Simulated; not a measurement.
The gradient vanishes at this geometry of [NbH6]− (point group D3h).

```xyz
7

Nb     0.0000     0.0000     0.0000
H      1.4499     0.0000     1.1061
H     -0.7250     1.2557     1.1061
H     -0.7250    -1.2557     1.1061
H      1.4499     0.0000    -1.1061
H     -0.7250     1.2557    -1.1061
H     -0.7250    -1.2557    -1.1061
```
Charge -1, spin multiplicity 1.

### Question
A frequency calculation with PBE/def2-TZVPD with def2 ECPs, restricted as run follows. What does it show?

### Answer
Saddle of order 3, 721i, 151i, 151i cm⁻¹. Harmonic wavenumbers (cm⁻¹): 721i, 151i, 151i, 482, 482, 692, 692, 771, 779, 1562, 1562, 1588 (the lowest ones). The lowest imaginary mode moves mainly the six hydrogens, all equally. Stepping along it and relaxing lowers the energy by 47.3 kJ/mol: the bonds are kept, in a shape that is six-coordinate with largest angles of 124° and 124° (that point against this one: H–Nb 1.76/1.83 against 1.82 Å; sorted bond angles differing by up to 22°), and the point group is then C3v (minimum).
